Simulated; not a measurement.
A set of 12 reactions (redistribution), with CCSD(T)/CBS values in kJ/mol:

```csv
reaction,ΔE
`O[SiH2]O[SiH](O)O` + `C[SiH](O)[O][GeH2][OH]` → `[OH][GeH2][O][SiH](O)O` + `C[SiH](O)O[SiH2]O`,-1.7
`C[Se][SiH3]` + `ClB1CO1` → `C[Se]B1CO1` + `[SiH3]Cl`,-21.9
`N[Si](O)(Cl)Br` + `[CH3][Ge]([F])([F])[SiH3]` → `N[Si](O)(F)Br` + `[CH3][Ge]([F])([SiH3])[Cl]`,-62.2
`C[O][Ga]([OH])[SH]` + `C[N](C)[Au]` → `C[N](C)[Ga]([OH])[SH]` + `C[O][Au]`,56.7
`C[SiH2]Cl` + `BCS[SiH](F)Cl` → `C[Si@@H](Cl)S[Si@@H](F)Cl` + `BC`,-102.2
`[CH3][AlH][TeH]` + `CCBC(=O)O` → `CC[BH][AlH][CH3]` + `O=C(O)[TeH]`,204.7
`B[SiH2]O` + `[SiH3][SiH2][BH][GeH3]` → `B[SiH2][SiH3]` + `O[SiH2][BH][GeH3]`,0.0
`[BH2][GeH2][OH]` + `BC(C)=N` → `[BH2][GeH2][C](C)=N` + `BO`,-110.0
`FB(Cl)Br` + `C[SiH](N)N` → `NB(F)Cl` + `C[SiH](N)Br`,-105.9
`O[SiH](O)CF` + `[OH][GeH2][O][SiH3]` → `[OH][GeH2][O][SiH](O)O` + `FC[SiH3]`,-37.0
`C[SiH2]Cl` + `N[SiH2][SiH](N)O` → `N[SiH2][SiH2]Cl` + `C[SiH](N)O`,-11.0
`[Cl][GeH2][SeH]` + `CO[SiH](C)Cl` → `C[O][GeH]([Cl])[SeH]` + `C[SiH2]Cl`,61.1
```

Calculated with an electronic-structure code (gas phase, PBE0-D4/def2-TZVP geometries, no zero-point term in ΔE). CBS: MP2 limit from def2 TZ/QZ plus the TZ coupled-cluster correction, frozen cores. This one scheme is used for every species. DFT in def2-TZVPP. B3LYP here is the variant with VWN-RPA as its local correlation; programs differ in this. def2 core potentials past Kr. For Au, Br, Ga, Ge, Se, Te outer-core shells are correlated without core-valence functions, which leaves a few kJ/mol of doubt a bond. Scalar relativity is left out up to krypton. One conformer a species, not always the lowest. Close contacts that the SMILES don't draw, and that count in the energies: S···B 2.11 Å in `BCS[SiH](F)Cl`.

(1) Give the mean, mean absolute and largest difference (level minus CCSD(T)/CBS, kJ/mol) for: PBE0-D4, ωB97X-V, B2PLYP, PBE, r2SCAN, PBE0, B3LYP, HF/def2-TZVPP, SCS-MP2/def2-TZVPP, CCSD/def2-TZVPP, CCSD(T)/def2-TZVPP, MP2/def2-QZVPP, SCS-MP2/def2-QZVPP, HF/CBS(def2). (Estimate.)

The largest T1 diagnostic in the set is 0.033, for `C[O][Au]` (customary mark 0.02).

CCSD(T)/CBS is a level of theory with its own doubt, and the functionals carry their triple-zeta basis error, so these figures describe this set and don't rank the functionals.

Results:

(1) Computed: 
```tsv
level	mean	mean absolute	largest
PBE0-D4	-0.5	2.6	-7.7
ωB97X-V	-1.2	3.3	-16.4
B2PLYP	0.1	1.3	4.1
PBE	0.5	4.7	15.3
r2SCAN	0.0	1.6	-3.0
PBE0	-0.1	3.0	7.2
B3LYP	-0.8	3.1	-6.6
HF/def2-TZVPP	-3.3	11.8	-31.8
SCS-MP2/def2-TZVPP	1.2	2.4	12.0
CCSD/def2-TZVPP	-0.7	1.2	-3.2
CCSD(T)/def2-TZVPP	0.0	1.4	3.2
MP2/def2-QZVPP	2.0	2.9	17.5
SCS-MP2/def2-QZVPP	1.3	2.4	10.6
HF/CBS(def2)	-3.1	11.8	-31.2
```

Wall times of runs on species here (4 to 15 atoms): PBE0-D4/def2-TZVPP single point (45 runs), 0.65 to 16 s each on 2 to 4 threads, plus one NVIDIA H100 GPU for 8 of the runs; MP2/def2-QZVPP single point (41 runs), 3 to 49 s each on 2 to 4 threads, plus one NVIDIA H100 GPU for 12 of the runs; CCSD(T)/def2-QZVPP single point (4 runs), 6.5 to 37 s each on 2 threads, plus one NVIDIA H100 GPU for 2 of the runs; PBE0-D4/def2-TZVP vibrational analysis (29 runs), 13 s to 4.2 min each on 2 to 4 threads, plus one NVIDIA H100 GPU for 2 of the runs. They ran on various AMD EPYC, Arm Neoverse and Intel Xeon processors (where recorded). Some hosts and some GPUs were shared, and the program was a development build.
